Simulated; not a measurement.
Reactions of `FB([SiH3])C[SiH3]`.

Calculated with an electronic-structure code (gas phase, PBE0-D4/def2-TZVP geometries, no zero-point term in ΔE). CCSD(T)/CBS adds triple-zeta CCSD(T) − MP2 to the extrapolated MP2 energy (def2 sets, frozen cores). This one scheme is used for every species. For Ge outer-core shells are correlated without core-valence functions, which leaves a few kJ/mol of doubt a bond. Scalar relativity is left out up to krypton. One conformer a species, not always the lowest.

Problem. Order these by ΔE at CCSD(T)/CBS, lowest first. (An estimate is asked.)
A. `FB([SiH3])C[SiH3]` + `C[BH][GeH3]` → `C[BH][GeH2][SiH3]` + `FBC[SiH3]`
B. `FB([SiH3])C[SiH3]` + `[CH3][AlH][OH]` → `[CH3][AlH][O]C[SiH3]` + `FB[SiH3]`
C. `FB([SiH3])C[SiH3]` + `CF` → `FB(F)C[SiH3]` + `C[SiH3]`
D. `FB([SiH3])C[SiH3]` + `CC[Si]O` → `CC[Si]O[SiH3]` + `FBC[SiH3]`
E. `FB([SiH3])C[SiH3]` + `C[SiH](O)O` → `C[SiH](O)O[SiH3]` + `CB(F)[SiH3]`
F. `FB([SiH3])C[SiH3]` + `B[SiH2]C=O` → `O=CB(F)[SiH3]` + `B[SiH2]C[SiH3]`

Solution. C (-2.86 eV), D (-1.22 eV), E (-0.97 eV), A (-0.52 eV), F (+0.12 eV), B (+1.52 eV).

Largest T1 diagnostic: 0.016, for `B[SiH2]C=O`.

Wall times of runs on species here: PBE0-D4/def2-TZVP vibrational analysis (13 runs), 7.5 s to 3.7 min each. They ran on 2 to 4 threads of various Arm Neoverse and Intel Xeon processors (where recorded). Some shared hosts; development build.
